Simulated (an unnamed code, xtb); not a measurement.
C5H8BF: 5 structures ranked

5 gas-phase structures of C5H8BF, from a drawn sample of its isomers (lower ones may exist). Each was relaxed with GFN2-xTB; where two conformers were screened, the lower at r2SCAN-D4/def2-SVP is listed:

A. `CC#CB(F)CC`, a singlet
B. `B[C@@]12C[C@@H]1C[C@H]2F`, a singlet
C. `CCC#CB(C)F`, a singlet
D. `C=C/C=C(\C)BF`, a singlet
E. `C=C1CC(BF)C1`, a singlet

Q: Make a reasoned guess at their ranking by r2SCAN-D4/def2-SVP single-point energy.

A: Calculated order at r2SCAN-D4/def2-SVP: C (0.000), A (0.056), D (0.133), E (0.723), B (2.767) eV.

Energies above the lowest of each column, in eV; the last columns are at B3LYP-D3(BJ)/def2-SVP geometries and were run for some of them only (a dash: not run or not comparable):

```json
{"structure": "C", "GFN2-xTB": "0.316", "HF/STO-3G": "0.000", "r2SCAN-D4/def2-SVP": "0.000", "B3LYP-D3(BJ)/def2-SVP": "0.000", "CCSD(T)/def2-SVP + ΔMP2/def2-TZVPP": "0.000"}
{"structure": "A", "GFN2-xTB": "0.383", "HF/STO-3G": "0.073", "r2SCAN-D4/def2-SVP": "0.056", "B3LYP-D3(BJ)/def2-SVP": "0.049", "CCSD(T)/def2-SVP + ΔMP2/def2-TZVPP": "0.074"}
{"structure": "D", "GFN2-xTB": "0.198", "HF/STO-3G": "0.966", "r2SCAN-D4/def2-SVP": "0.133", "B3LYP-D3(BJ)/def2-SVP": "0.074", "CCSD(T)/def2-SVP + ΔMP2/def2-TZVPP": "0.172"}
{"structure": "E", "GFN2-xTB": "0.000", "HF/STO-3G": "0.354", "r2SCAN-D4/def2-SVP": "0.723", "B3LYP-D3(BJ)/def2-SVP": "0.709", "CCSD(T)/def2-SVP + ΔMP2/def2-TZVPP": "–"}
{"structure": "B", "GFN2-xTB": "1.187", "HF/STO-3G": "2.234", "r2SCAN-D4/def2-SVP": "2.767", "B3LYP-D3(BJ)/def2-SVP": "–", "CCSD(T)/def2-SVP + ΔMP2/def2-TZVPP": "–"}
```

CCSD(T)/def2-SVP + ΔMP2/def2-TZVPP puts C lowest of those it was run on; GFN2-xTB picks E. Some further structures that were screened fall inside this span and aren't listed. Flexible structures stand in one conformer each, not always the lowest. Frequencies (GFN2-xTB) were run for A, C, D alone. ΔMP2 is the change of the MP2 energy from the smaller to the larger basis.

Over these structures GFN2-xTB departs from r2SCAN-D4/def2-SVP by 0.666 eV on average once a common shift is removed. The r2SCAN-D4/def2-SVP energy: about 1.8 s on a shared host (unnamed code).

Hardware for the timed runs behind this: 4 threads of Arm Neoverse V1. The machines were shared with other jobs. The unnamed code was a development build.
